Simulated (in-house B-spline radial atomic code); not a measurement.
K⁸⁺. Computed with a B-spline radial atomic code. Model: all-electron spherical atom, spin shells full or empty, radial basis limit, no spin-orbit coupling: exact exchange with a local potential (Slater, KLI or optimised effective potential, whose far tail is KLI's), no correlation.

Empty minority-spin level lies below the highest occupied level: each spin potential is zero at infinity, spin occupations fixed.

The run also made RPA and GW results, which its time includes.

The Slater potential averages the orbital exchange potentials with the orbital densities as weights, KLI adds orbital constants, and the optimised effective potential minimises the exact-exchange energy among local potentials. So their energies lie above Hartree-Fock in the order OEP, KLI, Slater. All fall off as −1/r, unlike LDA and GGA exchange.

Command:
```bash
python run_gw.py task.json out
```
Settings (lengths in bohr, energies in hartree):
```
Z                      19
electrons              11
configuration          [Ne] 3s1
hamiltonian            nr
method                 kli
lmax                   9
spin_polarised         True
box_radius             7.7
intervals              64
ion_configuration      [He] 2s2 2p6
```

Time taken, with all properties: 4.7 s on 1 thread of Arm Neoverse N1 (shared host).

Given: hamiltonian non-relativistic; mean-field start exchange-only KLI.

Computed: energy above Hartree-Fock 3.8544 millihartree; virial ratio -E/T less 1 0.000247.

```json
{"radius (bohr)": "0.00263", "r times exchange potential up (hartree bohr)": "-0.040108", "r times exchange potential down (hartree bohr)": "-0.041396"}
{"radius (bohr)": "0.00317", "r times exchange potential up (hartree bohr)": "-0.048297", "r times exchange potential down (hartree bohr)": "-0.049851"}
{"radius (bohr)": "0.00382", "r times exchange potential up (hartree bohr)": "-0.058127", "r times exchange potential down (hartree bohr)": "-0.06"}
{"radius (bohr)": "0.0046", "r times exchange potential up (hartree bohr)": "-0.069871", "r times exchange potential down (hartree bohr)": "-0.072129"}
{"radius (bohr)": "0.00553", "r times exchange potential up (hartree bohr)": "-0.083782", "r times exchange potential down (hartree bohr)": "-0.086499"}
{"radius (bohr)": "0.00666", "r times exchange potential up (hartree bohr)": "-0.10054", "r times exchange potential down (hartree bohr)": "-0.10382"}
{"radius (bohr)": "0.00803", "r times exchange potential up (hartree bohr)": "-0.1206", "r times exchange potential down (hartree bohr)": "-0.12456"}
{"radius (bohr)": "0.00966", "r times exchange potential up (hartree bohr)": "-0.14406", "r times exchange potential down (hartree bohr)": "-0.14884"}
{"radius (bohr)": "0.0116", "r times exchange potential up (hartree bohr)": "-0.17133", "r times exchange potential down (hartree bohr)": "-0.1771"}
{"radius (bohr)": "0.014", "r times exchange potential up (hartree bohr)": "-0.20396", "r times exchange potential down (hartree bohr)": "-0.21096"}
{"radius (bohr)": "0.0169", "r times exchange potential up (hartree bohr)": "-0.2416", "r times exchange potential down (hartree bohr)": "-0.25011"}
{"radius (bohr)": "0.0203", "r times exchange potential up (hartree bohr)": "-0.28305", "r times exchange potential down (hartree bohr)": "-0.29338"}
{"radius (bohr)": "0.0245", "r times exchange potential up (hartree bohr)": "-0.33005", "r times exchange potential down (hartree bohr)": "-0.34269"}
{"radius (bohr)": "0.0295", "r times exchange potential up (hartree bohr)": "-0.37977", "r times exchange potential down (hartree bohr)": "-0.39526"}
{"radius (bohr)": "0.0355", "r times exchange potential up (hartree bohr)": "-0.43059", "r times exchange potential down (hartree bohr)": "-0.44963"}
{"radius (bohr)": "0.0427", "r times exchange potential up (hartree bohr)": "-0.4794", "r times exchange potential down (hartree bohr)": "-0.5029"}
{"radius (bohr)": "0.0515", "r times exchange potential up (hartree bohr)": "-0.52261", "r times exchange potential down (hartree bohr)": "-0.55185"}
{"radius (bohr)": "0.062", "r times exchange potential up (hartree bohr)": "-0.55386", "r times exchange potential down (hartree bohr)": "-0.59035"}
{"radius (bohr)": "0.0746", "r times exchange potential up (hartree bohr)": "-0.56853", "r times exchange potential down (hartree bohr)": "-0.61429"}
{"radius (bohr)": "0.0899", "r times exchange potential up (hartree bohr)": "-0.56477", "r times exchange potential down (hartree bohr)": "-0.62249"}
{"radius (bohr)": "0.108", "r times exchange potential up (hartree bohr)": "-0.55218", "r times exchange potential down (hartree bohr)": "-0.62423"}
{"radius (bohr)": "0.13", "r times exchange potential up (hartree bohr)": "-0.56133", "r times exchange potential down (hartree bohr)": "-0.64876"}
{"radius (bohr)": "0.157", "r times exchange potential up (hartree bohr)": "-0.62982", "r times exchange potential down (hartree bohr)": "-0.73221"}
{"radius (bohr)": "0.189", "r times exchange potential up (hartree bohr)": "-0.74922", "r times exchange potential down (hartree bohr)": "-0.86829"}
{"radius (bohr)": "0.228", "r times exchange potential up (hartree bohr)": "?", "r times exchange potential down (hartree bohr)": "?"}
{"radius (bohr)": "0.274", "r times exchange potential up (hartree bohr)": "?", "r times exchange potential down (hartree bohr)": "?"}
{"radius (bohr)": "0.33", "r times exchange potential up (hartree bohr)": "-1.0654", "r times exchange potential down (hartree bohr)": "-1.281"}
{"radius (bohr)": "0.398", "r times exchange potential up (hartree bohr)": "-1.0746", "r times exchange potential down (hartree bohr)": "-1.3465"}
{"radius (bohr)": "0.479", "r times exchange potential up (hartree bohr)": "-1.0122", "r times exchange potential down (hartree bohr)": "-1.3576"}
{"radius (bohr)": "0.576", "r times exchange potential up (hartree bohr)": "-0.88316", "r times exchange potential down (hartree bohr)": "-1.3239"}
{"radius (bohr)": "0.694", "r times exchange potential up (hartree bohr)": "-0.75201", "r times exchange potential down (hartree bohr)": "-1.2625"}
{"radius (bohr)": "0.836", "r times exchange potential up (hartree bohr)": "-0.76637", "r times exchange potential down (hartree bohr)": "-1.193"}
{"radius (bohr)": "1.01", "r times exchange potential up (hartree bohr)": "-0.87052", "r times exchange potential down (hartree bohr)": "-1.1274"}
{"radius (bohr)": "1.21", "r times exchange potential up (hartree bohr)": "-0.9444", "r times exchange potential down (hartree bohr)": "-1.0748"}
{"radius (bohr)": "1.46", "r times exchange potential up (hartree bohr)": "-0.98263", "r times exchange potential down (hartree bohr)": "-1.0321"}
{"radius (bohr)": "1.76", "r times exchange potential up (hartree bohr)": "-0.9963", "r times exchange potential down (hartree bohr)": "-1.0016"}
{"radius (bohr)": "2.12", "r times exchange potential up (hartree bohr)": "-0.99958", "r times exchange potential down (hartree bohr)": "-0.98265"}
```

(1) What belongs in the row 0.228?

(2) What belongs in the row 0.274?

```
occupied  level (hartree)  Hartree-Fock level (hartree)
   1s up          -135.64                       -139.94
 1s down          -136.25                       -139.89
   2s up          -19.381                       -20.499
 2s down          -20.051                       -20.419
   2p up          -16.831                       -17.539
 2p down                ?                             ?
   3s up          -6.4176                       -6.4186
```

(3) What belongs in the row 2p down?

```tsv
empty	level (hartree)
3s down	-6.7207
3p down	-6.0231
3p up	-5.724
3d down	-5.0958
3d up	-4.7386
4s down	-3.3431
4s up	-3.2692
4p down	?
4p up	-3.0057
4d down	-2.743
4d up	?
4f down	-2.5759
```

(4) What belongs in the row 4p down?

(5) What belongs in the row 4d up?

Results:

(1) r times exchange potential up (hartree bohr): -0.883; r times exchange potential down (hartree bohr): -1.0251.

(2) r times exchange potential up (hartree bohr): -0.9949; r times exchange potential down (hartree bohr): -1.1681.

(3) level (hartree): -17.495; Hartree-Fock level (hartree): -17.506.

(4) level (hartree): -3.0815.

(5) level (hartree): -2.6529.

The highest level, 3s up, differs from Hartree-Fock by +0.028 eV and the deepest, 1s down, by +99.1 eV: a local potential can match the highest level but can't give each shell its own exchange.
